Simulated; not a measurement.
All-electron atom: Ce+ in [Xe] 4f1 5d2.

All-electron calculation, Dirac Kohn-Sham, exchange-only PBE, spin-unpolarised, spherical densities, point nucleus; open shells fill j = l - 1/2 first. Program: a radial shooting solver on a logarithmic mesh with Libxc functionals.

Energy parts (hartree):
part                   energy
total              -8861.8449
kinetic             9511.3517
electron-nucleus  -21583.5330
Hartree             3417.1801
exchange            -206.8436

Orbitals (lengths in bohr, moments of r in powers of bohr; <r^-3> diverges for s and p1/2):
orbital,occ.,eigenvalue (hartree),<r^-3>,small-component weight
1s1/2,2,-1478.799,-,4.61e-02
2s1/2,2,-236.7564,-,1.00e-02
2p1/2,2,-223.5314,-,1.00e-02
2p3/2,4,-207.1169,7087,9.44e-03
3s1/2,2,-51.04906,-,3.07e-03
3p1/2,2,-45.45132,-,3.01e-03
3p3/2,4,-42.22614,1430,2.84e-03
3d3/2,4,-32.44272,234.5,2.72e-03
3d5/2,6,-31.75009,213.2,2.67e-03
4s1/2,2,-10.40398,-,9.46e-04
4p1/2,2,-8.32578,-,8.79e-04
4p3/2,4,-7.63260,308.3,8.25e-04
4d3/2,4,-4.22219,41.94,6.81e-04
4d5/2,6,-4.10079,37.78,6.66e-04
4f5/2,1,-0.30481,4.250,3.38e-04
4f7/2,0,-0.29278,4.127,3.32e-04
5s1/2,2,-1.59344,-,2.09e-04
5p1/2,2,-1.03111,-,1.65e-04
5p3/2,4,-0.93186,43.66,1.50e-04
5d3/2,2,-0.24218,2.486,5.83e-05
5d5/2,0,-0.23519,2.185,5.58e-05
6s1/2,0,-0.26713,-,2.75e-05
6p1/2,0,-0.17653,-,1.73e-05
6p3/2,0,-0.16816,3.736,1.62e-05

The highest occupied level is 5d3/2 at -6.590 eV. The configuration is held as typed, so some empty levels lie below it. Summed over all electrons, <r^2> = 61.06 bohr^2, which gives a Langevin (diamagnetic) susceptibility term of -48.4 x 10^-6 cm^3/mol.

Run on one thread of a shared host, so times are rough (AMD EPYC 7R43 64-Core Processor): 0.17 s of CPU time, 0.17 s wall, 14 iterations on 2648 mesh points.
